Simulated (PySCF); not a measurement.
BH2F, SMILES BF. Geometry: PBE0-D3(BJ)/def2-TZVPD.

PySCF 2.14.0 with TDDFT-B3LYP/def2-TZVPD puts the lowest singlet excitations at 6.02, 8.42, 9.13, 9.71, 10.10, 10.17 eV and the lowest triplet (TDA) at 5.41 eV.

**Question.** What are the lowest singlet roots from EOM-CCSD/aug-cc-pVDZ in PySCF? (An estimate is asked for; the answer gives what the named calculation found.)

**Answer.** 6.36, 9.31, 9.72, 10.26, 10.43, 10.55 eV; triplets 5.87, 9.10, 9.44 eV. S1 differs by 0.33 eV (second minus first; roots are paired by order, and the bases may differ).
